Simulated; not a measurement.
Reactions of CH₆F₂GeSi (`C[Si](F)(F)[GeH3]`).

Isolated molecules relaxed with PBE0-D4/def2-TZVP; ΔE leaves out vibrations. CBS: MP2 limit from def2 TZ/QZ plus the TZ coupled-cluster correction, frozen cores. This one scheme is used for every species. Double bonds are as drawn, so ΔE can hold a change between cis and trans. Functionals use def2-TZVPP. def2 core potentials past Kr. For Br, Ge, In outer-core shells are correlated without core-valence functions, which leaves a few kJ/mol of doubt a bond. Scalar relativity is left out up to krypton. Each species was taken in one conformer, which may not be the lowest.

| reaction | B2PLYP (kJ/mol) |
| --- | --- |
| `C[Si](F)(F)[GeH3]` + `C[NH][GeH2][F]` → `[F][GeH2][NH][GeH3]` + `C[Si](C)(F)F` | -98 |
| `C[Si](F)(F)[GeH3]` + CH₄ → `C[Si](C)(F)F` + GeH₄ | -3 |
| `C[Si](F)(F)[GeH3]` + `BC(C)C=N` → `B[CH]([GeH3])C=N` + `C[Si](C)(F)F` | -66 |
| `C[Si](F)(F)[GeH3]` + `N#C/C=C/F` → `C[Si](F)(F)C#N` + `F/C=[CH]/[GeH3]` | -31 |
| `C[Si](F)(F)[GeH3]` + `NC1=C[SiH2]1` → `[GeH3][NH]C1=C[SiH2]1` + `C[SiH](F)F` | -7 |
| `C[Si](F)(F)[GeH3]` + `CCO[SiH2]N` → `CCO[Si](C)(F)F` + `N[SiH2][GeH3]` | -19 |
| `C[Si](F)(F)[GeH3]` + `[OH][In]([Cl])[Br]` → `F[Si](F)(Cl)[GeH3]` + `[CH3][In]([OH])[Br]` | 14 |
| `C[Si](F)(F)[GeH3]` + `BNC` → `CN[BH][GeH3]` + `C[SiH](F)F` | 12 |
| `C[Si](F)(F)[GeH3]` + `CCO` → `CC[O][GeH3]` + `C[SiH](F)F` | -24 |
| `C[Si](F)(F)[GeH3]` + `CO[SiH2]CF` → `CO[Si](C)(F)[GeH3]` + `FC[SiH2]F` | 1 |

Task: Give the CCSD(T)/CBS values in the same order. (Estimate.)

Result: The calculation gave: -100, -2, -71, -37, -7, -21, 13, 8, -19, -1 kJ/mol.

Largest T1 diagnostic: 0.014, for `N#C/C=C/F`.

Wall-clock times of runs on species here (5 to 15 atoms): PBE0-D4/def2-TZVPP single point (27 runs), 0.25 to 13 s each on 2 to 4 threads, plus one NVIDIA H100 GPU for 3 of the runs; PBE0-D4/def2-TZVP vibrational analysis (19 runs), 1.7 s to 4.8 min each on 2 to 4 threads, plus one NVIDIA H100 GPU for 3 of the runs. They ran on various AMD EPYC, Arm Neoverse and Intel Xeon processors (where recorded). Some hosts and some GPUs were shared with other jobs. The program was a development build.
